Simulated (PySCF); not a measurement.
## Working out the ionisation energy of Rh⁺

Rh⁺ [Kr] 4d8 (3F) → Rh²⁺ [Kr] 4d7 (4F). Calculation: PySCF 2.14, in ANO-RCC-VTZP; the spin-free X2C one-electron Hamiltonian (Gaussian nucleus). Frozen: [Kr]. Energies in hartree (1 hartree = 27.21139 eV):

```json
{"part": "UHF", "Rh⁺ (lower)": "-4780.810785", "Rh²⁺ (upper)": "-4780.217252"}
{"part": "CCSD correlation", "Rh⁺ (lower)": "-0.214441", "Rh²⁺ (upper)": "-0.158178"}
{"part": "(T)", "Rh⁺ (lower)": "-0.007264", "Rh²⁺ (upper)": "-0.003545"}
```

**Question.** What does Hartree-Fock give?

**Answer.** (-4780.217252) − (-4780.810785) = 0.593533 hartree = 16.151 eV.

**Question.** What do CCSD and CCSD(T) give?

**Answer.** The CCSD correlation energies differ by 0.056263 hartree = 1.531 eV and the triples by 0.003719 hartree = 0.101 eV, so CCSD gives 17.682 eV and CCSD(T) 17.783 eV.

A first-order spin-orbit estimate adds -0.022 eV to CCSD(T) (valence), giving 17.761 eV against 18.08 eV (semi-empirical (NIST evaluation); NIST Atomic Spectra Database, ionization energies).

What remains against the reference includes basis incompleteness, the frozen core and higher excitations.
